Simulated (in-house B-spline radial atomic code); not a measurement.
# Binding energies in neutral lawrencium

NIST's tabulated ground configuration is [Rn] 5f14 7s2 7p1; each binding energy is the energy of the ion with one electron taken from that subshell, relaxed, less that of the parent. All numbers are computed (Dirac-Kohn-Sham PBE0, spherical fractional occupations; Fermi nucleus of rms radius 5.94651 fm) with an all-electron radial atomic-structure program (B-spline basis), not measured. Energies include first-order Breit, QED and recoil terms.

Caution: exact exchange at fractional occupations of open shells leaves self-interaction of up to several eV.

| subshell | X-ray name | binding energy (eV) | -ε (eV) | relaxation (eV) |
| --- | --- | --- | --- | --- |
| 1s | K | 153324 | 153487.4 | -821.0 |
| 2s | L1 | 30029.4 | 30039.9 | -150.7 |
| 2p1/2 | L2 | 29166.1 | 29122.1 | -205.4 |
| 2p3/2 | L3 | 22365.4 | 22290.5 | -156.9 |
| 3s | M1 | 7876 | 7870.9 | -40.7 |
| 3p1/2 | M2 | 7449.7 | 7439.8 | -45.4 |
| 3p3/2 | M3 | 5840.1 | 5816.6 | -40.8 |
| 3d3/2 | M4 | 5181.9 | 5143.7 | -50.9 |
| 3d5/2 | M5 | 4880.9 | 4839.9 | -49.7 |
| 4s | N1 | 2152.3 | 2145.7 | -15.9 |
| 4p1/2 | N2 | 1949.3 | 1942.1 | -16.1 |
| 4p3/2 | N3 | 1506.5 | 1494.4 | -15.9 |
| 4d3/2 | N4 | 1188.9 | 1174.7 | -16.4 |
| 4d5/2 | N5 | 1111.9 | 1096.6 | -16.5 |
| 4f5/2 | N6 | 693.5 | 675.5 | -18.0 |
| 4f7/2 | N7 | 672.1 | 653.5 | -18.1 |
| 5s | O1 | 513.4 | 508.4 | -7.5 |
| 5p1/2 | O2 | 427.1 | 422.0 | -7.3 |
| 5p3/2 | O3 | 310.4 | 303.4 | -7.8 |
| 5d3/2 | O4 | 184 | 176.9 | -7.4 |
| 5d5/2 | O5 | 166.9 | 159.4 | -7.6 |
| 6s | P1 | 81.24 | 76.53 | -5.14 |
| 6p1/2 | P2 | 53.98 | 49.47 | -4.83 |
| 6p3/2 | P3 | 35.12 | 30.44 | -4.74 |
| 5f5/2 | - | 24.89 | 18.25 | -6.47 |
| 5f7/2 | - | 22.27 | 15.54 | -6.52 |
| 7s | - | 9.77 | 7.28 | -2.52 |
| 7p | - | 3.6 | 1.74 | -1.86 |

Relaxation = -ε minus the binding energy without Breit, QED and recoil terms. With a density functional, K lines can miss by some tenths of a per cent, more in light atoms.

Emission lines follow as differences of binding energies, with λ = 12398.42 eV·Å / E:

```json
{"line": "K-L3", "holes": "1s → 2p3/2", "energy (eV)": "130958.3", "wavelength (Å)": "0.094675"}
{"line": "K-L2", "holes": "1s → 2p1/2", "energy (eV)": "124157.6", "wavelength (Å)": "0.09986"}
{"line": "K-M3", "holes": "1s → 3p3/2", "energy (eV)": "147483.6", "wavelength (Å)": "0.084066"}
{"line": "L3-M5", "holes": "2p3/2 → 3d5/2", "energy (eV)": "17484.5", "wavelength (Å)": "0.70911"}
{"line": "L2-M4", "holes": "2p1/2 → 3d3/2", "energy (eV)": "23984.2", "wavelength (Å)": "0.51694"}
{"line": "L1-M3", "holes": "2s → 3p3/2", "energy (eV)": "24189.3", "wavelength (Å)": "0.51256"}
{"line": "L3-M1", "holes": "2p3/2 → 3s", "energy (eV)": "14489.4", "wavelength (Å)": "0.85569"}
{"line": "L2-N4", "holes": "2p1/2 → 4d3/2", "energy (eV)": "27977.2", "wavelength (Å)": "0.44316"}
{"line": "M5-N7", "holes": "3d5/2 → 4f7/2", "energy (eV)": "4208.8", "wavelength (Å)": "2.9458"}
{"line": "M4-N6", "holes": "3d3/2 → 4f5/2", "energy (eV)": "4488.4", "wavelength (Å)": "2.7623"}
```

(1) What screening constant σ does Moseley's law, E = (3/4)·13.6057 eV·(Z - σ)², need for K-L3?

Moseley's non-relativistic formula needs a falling, then negative, screening constant for heavy elements, because relativity binds the 1s electron more strongly than the formula allows.

(2) What does it cost to remove two 5f5/2 electrons?

(3) What does it cost to remove both a 4d5/2 and a 4d3/2 electron?

(4) What does it cost to remove both a 3s and a 5d3/2 electron?

## Answers

(1) σ = -10.29.

(2) 64.119 eV, which is 14.34 eV more than the two single binding energies together.

(3) 2339.8 eV, which is 39 eV more than the two single binding energies together.

(4) 8081.7 eV, which is 21.68 eV more than the two single binding energies together.

Time and hardware: 41 timed runs behind this took 1.7 to 2 s of wall time each (median 1.8 s), on one thread (processor not recorded).
